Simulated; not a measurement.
Results of a calculation; reference values are marked as such.
Question: These are the eigenvalues of the occupied orbitals of an atom or ion with whole-number occupations (hartree). Code: a radial shooting solver on a logarithmic mesh with Libxc functionals. Model: Dirac Kohn-Sham, PBE, spin-unpolarised, spherical densities, point nucleus.

| orbital | eigenvalue |
|---|---|
| 1s1/2 | -4145.081 |
| 2s1/2 | -770.8530 |
| 2p1/2 | -742.8412 |
| 2p3/2 | -609.5293 |
| 3s1/2 | -193.8000 |
| 3p1/2 | -181.1173 |
| 3p3/2 | -150.4898 |
| 3d3/2 | -130.4102 |
| 3d5/2 | -124.1643 |
| 4s1/2 | -48.98606 |
| 4p1/2 | -43.29983 |
| 4p3/2 | -35.36106 |
| 4d3/2 | -26.30547 |
| 4d5/2 | -24.84203 |
| 4f5/2 | -12.95389 |
| 4f7/2 | -12.57669 |
| 5s1/2 | -10.76196 |
| 5p1/2 | -8.58037 |
| 5p3/2 | -6.73467 |
| 5d3/2 | -3.55251 |
| 5d5/2 | -3.28060 |
| 6s1/2 | -1.65981 |
| 6p1/2 | -1.03859 |
| 6p3/2 | -0.74021 |
| 7s1/2 | -0.15083 |
| 6d3/2 | -0.09361 |
| 5f5/2 | -0.08725 |

Which element is it, and in what charge state? The configuration may be excited. Open shells, if any, fill j = l - 1/2 first.

Answer: Z = 91, protactinium, charge 0: Pa in [Rn] 5f2 6d1 7s2. The list shows which subshells hold electrons but not how many an open one holds; the 1s level, -4145.1 hartree, gives Z - s = 91.1 by -(Z - s)^2/2, which with screening and relativity narrows Z to a few neighbours, and the depths of the outer levels then fix element, charge and occupations together.

Run time: the calculation behind this took 0.25 s on one thread (processor not recorded).
